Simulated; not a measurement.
Values are calculated unless marked as measured or tabulated.
Species: Bi3+. Configuration: [Kr] 4d10 4f14 5s2 5p5 5d10 6s2 6d1 (not the ground configuration).

Code: a radial shooting solver on a logarithmic mesh with Libxc functionals. Model: scalar-relativistic Kohn-Sham, PBE, spin-polarised, spherical densities, point nucleus; open shells are filled with parallel spins first (spin-orbit coupling, left out, can overturn this in heavy ions).

Energy parts (hartree):
part                       energy
total                 -21524.9506
kinetic                24426.2783
electron-nucleus      -53702.2276
Hartree                 8144.0867
exchange-correlation    -393.0879

Orbitals (lengths in bohr, moments of r in powers of bohr; r(max) is where P^2 peaks):
orbital  occ.  eigenvalue (hartree)      <r>       <r^4>    r(max)   <1/r>
1s up       1             -3334.306  0.01578   3.322e-07  0.009652   103.4
1s down     1             -3334.300  0.01578   3.322e-07  0.009652   103.4
2s up       1             -600.3093  0.06646  0.00004771   0.05617   24.28
2s down     1             -600.3054  0.06646  0.00004771   0.05617   24.28
2p up       3             -513.5998  0.06054  0.00003998   0.04691   21.22
2p down     3             -513.5941  0.06054  0.00003998   0.04691   21.22
3s up       1             -146.0444   0.1715    0.001708    0.1584   8.996
3s down     1             -146.0402   0.1715    0.001708    0.1584   8.996
3p up       3             -121.2788   0.1737    0.001919    0.1588   8.110
3p down     3             -121.2740   0.1737    0.001919    0.1588   8.110
3d up       5             -96.44399   0.1575    0.001474    0.1294   7.603
3d down     5             -96.43906   0.1575    0.001473    0.1294   7.603
4s up       1             -34.67343   0.3770     0.03696    0.3557   3.880
4s down     1             -34.66570   0.3770     0.03695    0.3557   3.880
4p up       3             -26.56025   0.4025     0.04982    0.3759   3.480
4p down     3             -26.55234   0.4025     0.04977    0.3759   3.480
4d up       5             -17.29799   0.4224     0.06636    0.3814   3.132
4d down     5             -17.28885   0.4222     0.06622    0.3815   3.132
5s up       1              -7.24990   0.8266      0.8332    0.7690   1.654
5s down     1              -7.20920   0.8268      0.8351    0.7686   1.654
4f up       7              -7.09884   0.4404      0.1028    0.3420   2.747
4f down     7              -7.08732   0.4400      0.1022    0.3419   2.749
5p up       3              -4.94800   0.9382       1.434    0.8567   1.425
5p down     2              -4.90836   0.9394       1.444    0.8568   1.423
5d up       5              -2.35178    1.180       4.057     1.017   1.108
5d down     5              -2.32054    1.184       4.104     1.019   1.103
6s up       1              -1.66144    1.941       25.42     1.760  0.6646
6s down     1              -1.64203    1.933       24.92     1.757  0.6679
6d up       1              -0.66136    3.366       234.4     3.029  0.3734
6d down     0              -0.62314    3.313       219.4     3.007  0.3804

The highest occupied level is 6d up at -17.997 eV. Summed over all electrons, <r^2> = 50.86 bohr^2, which gives a Langevin (diamagnetic) susceptibility term of -40.3 x 10^-6 cm^3/mol. Spin moment in Bohr magnetons: 2. The density falls to 0.001 e/bohr^3 at r = 4.26 bohr.

The calculation behind this needed 0.33 s of wall time on one thread (processor not recorded).
